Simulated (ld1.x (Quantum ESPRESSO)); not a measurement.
## Cutoff test, Pa, TM

protactinium (Pa), norm-conserving Troullier–Martins (Kleinman–Bylander form), made with ld1.x (Quantum ESPRESSO) 7.5 (Wu–Cohen, scalar-relativistic). Core [Xe] 4f14 5d10, reference 5f2 6s2 6p6 6d1 7s1.75 7p0.25. Waves: 6s (bound): rc 1.70 bohr; 6p (bound): rc 3.05 bohr; 5f (bound): rc 2.00 bohr; 6d (bound): rc 2.50 bohr. Local part: the d channel. Core correction: a·sin(br)/r model core, default radius (core density twice the valence density).

Occupied shells without a wave of their own: 7p, 7s. They enter only through the test configuration that unscreens the potential, and ld1.x also counts them in the model core charge.

The pseudo-atom Hamiltonian at the reference potential is diagonalised in spherical Bessel functions j_l(qr) that vanish at 20 bohr, with q² up to the cutoff. All-electron valence levels (Ry): 6s -3.3851, 7s -0.3250, 6p -1.6717, 7p -0.0953, 5f -0.1974, 6d -0.1954.

How do the lowest levels (Ry) of each channel move with the cutoff, and are there ghosts?

```json
{"cutoff (Ry)": "8", "s #1": "-3.0443", "s #2": "-0.3357", "s #3": "-0.0138", "p #1": "-1.6668", "p #2": "-0.0973", "p #3": "0.0361", "f #1": "0.0818", "d #1": "-0.1932", "Σ f·Δε (mRy)": "1292.6"}
{"cutoff (Ry)": "18", "s #1": "-3.3446", "s #2": "-0.3462", "s #3": "-0.0146", "p #1": "-1.6717", "p #2": "-0.0986", "p #3": "0.0356", "f #1": "0.0817", "d #1": "-0.1952", "Σ f·Δε (mRy)": "642.0"}
{"cutoff (Ry)": "30", "s #1": "-3.3551", "s #2": "-0.3466", "s #3": "-0.0146", "p #1": "-1.6717", "p #2": "-0.0987", "p #3": "0.0356", "f #1": "0.0813", "d #1": "-0.1954", "Σ f·Δε (mRy)": "618.7"}
{"cutoff (Ry)": "50", "s #1": "-3.3833", "s #2": "-0.3474", "s #3": "-0.0147", "p #1": "-1.6717", "p #2": "-0.0987", "p #3": "0.0356", "f #1": "-0.1334", "d #1": "-0.1954", "Σ f·Δε (mRy)": "131.7"}
{"cutoff (Ry)": "70", "s #1": "-3.3840", "s #2": "-0.3474", "s #3": "-0.0147", "p #1": "-1.6717", "p #2": "-0.0987", "p #3": "0.0356", "f #1": "-0.1951", "d #1": "-0.1954", "Σ f·Δε (mRy)": "6.9"}
{"cutoff (Ry)": "110", "s #1": "-3.3850", "s #2": "-0.3474", "s #3": "-0.0147", "p #1": "-1.6717", "p #2": "-0.0987", "p #3": "0.0356", "f #1": "-0.1973", "d #1": "-0.1954", "Σ f·Δε (mRy)": "0.3"}
{"cutoff (Ry)": "400", "s #1": "-3.3851", "s #2": "-0.3474", "s #3": "-0.0147", "p #1": "-1.6717", "p #2": "-0.0987", "p #3": "0.0356", "f #1": "-0.1974", "d #1": "-0.1954", "Σ f·Δε (mRy)": "0.0"}
```

Result: no extra level below or beside the all-electron valence levels (s, p, f, d tested); 10 mRy is reached at 70 Ry and 1 mRy at 90 Ry.

The potential misses its own reference levels by up to 0.3 eV. ld1.x takes every shell without a wave as core, so the model core holds the 7p, 7s electrons as well and exchange and correlation see them twice. This cancels in the reference configuration, but the file is broken for other ones, and its errors say nothing about a proper core correction. Its largest configuration-test error is -3079 meV.

The calculation behind this took 2.2 s (wall time) on one thread (processor not recorded).
